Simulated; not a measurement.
Reactions of CH$_{6}$FNSiTe, SMILES `N[SiH2]C(F)[TeH]`.

Program: an electronic-structure code. Geometries: PBE0-D4/def2-TZVP. ΔE: electronic, gas phase. CCSD(T)/CBS adds triple-zeta CCSD(T) − MP2 to the extrapolated MP2 energy (def2 sets, frozen cores). This one scheme is used for every species. Elements past krypton have def2 core potentials. For Te outer-core shells are correlated without core-valence functions, which leaves a few kJ/mol of doubt a bond. Each species was taken in one conformer, which may not be the lowest.

```tsv
reaction	HF/CBS(def2) (kJ/mol)
`N[SiH2]C(F)[TeH]` + `C1=NC1` → `[TeH]C1=NC1` + `N[SiH2]CF`	-24
`N[SiH2]C(F)[TeH]` + `[SiH3]P` → `FC([SiH3])[TeH]` + `N[SiH2]P`	14
`N[SiH2]C(F)[TeH]` + `CB1N[SiH2]1` → `[TeH]B1N[SiH2]1` + `CC(F)[SiH2]N`	-54
`N[SiH2]C(F)[TeH]` + `N=C(F)S` → `N=C(F)S[SiH2]N` + `FC[TeH]`	-79
`N[SiH2]C(F)[TeH]` + `N[SiH](O)S` → `N[SiH2]S[SiH](N)O` + `FC[TeH]`	-84
`N[SiH2]C(F)[TeH]` + `C#CC` → `C#CC[TeH]` + `N[SiH2]CF`	4
`N[SiH2]C(F)[TeH]` + `CBC` → `CB(C)[SiH2]N` + `FC[TeH]`	27
`N[SiH2]C(F)[TeH]` + `O[SiH2][SiH3]` → `O[SiH]([SiH3])[TeH]` + `N[SiH2]CF`	-107
```

Give the CCSD(T)/CBS values in the same order. (Estimate.)

Computed: -9, 17, -41, -66, -87, 20, 32, -95 kJ/mol.

Largest T1 diagnostic: 0.014, for `N=C(F)S`.

Wall times of runs on species here: PBE0-D4/def2-TZVP vibrational analysis (18 runs), 21 s to 6.3 min each. They ran on 2 to 4 threads of various AMD EPYC, Arm Neoverse and Intel Xeon processors (where recorded). Some shared hosts; development build.
